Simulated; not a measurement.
Consider the ligand exchange at the Si–C bond: `OC(O)(F)[SiH3]` + `[OH][GeH3]` → `[SiH3][O][GeH3]` + `OC(O)F`.

Calculated with an electronic-structure code (gas phase, PBE0-D4/def2-TZVP geometries, no zero-point term in ΔE). CCSD(T)/CBS is the MP2 limit (def2-TZVPP, def2-QZVPP) plus CCSD(T) − MP2 in def2-TZVPP, frozen cores. For Ge outer-core shells are correlated without core-valence functions, which leaves a few kJ/mol of doubt a bond. Scalar relativity is left out up to krypton. One conformer a species, not always the lowest.

```csv
species,MP2/def2-TZVPP energy (Eh)
`OC(O)(F)[SiH3]`,-580.02612
`[OH][GeH3]`,-2153.11824
`[SiH3][O][GeH3]`,-2443.38839
`OC(O)F`,-289.81019
```

**Question.** Work out ΔE.

**Answer.** ΔE = (-2443.38839) + (-289.81019) − (-580.02612) − (-2153.11824) = -0.05422 Eh = -142.4 kJ/mol. CCSD(T)/CBS gives -135.5 kJ/mol.

Largest T1 diagnostic among the species: 0.013.

From PBE to PBE0 (25 % exact exchange), in def2-TZVPP and without D4, ΔE moves by −11.7 kJ/mol. In def2-TZVPP, CCSD(T) changes the Hartree–Fock value by +27.0 kJ/mol (the triples alone add +4.3 kJ/mol) and MP2 changes it by +23.0 kJ/mol.

Wall times of runs on species here (6 to 10 atoms): PBE0-D4/def2-TZVPP single point (4 runs), 0.4 to 2.2 s each; PBE0-D4/def2-TZVP vibrational analysis (3 runs), 11 to 61 s each. They ran on 2 to 4 threads of various Arm Neoverse and Intel Xeon processors (where recorded). Some hosts were shared with other jobs. The program was a development build.
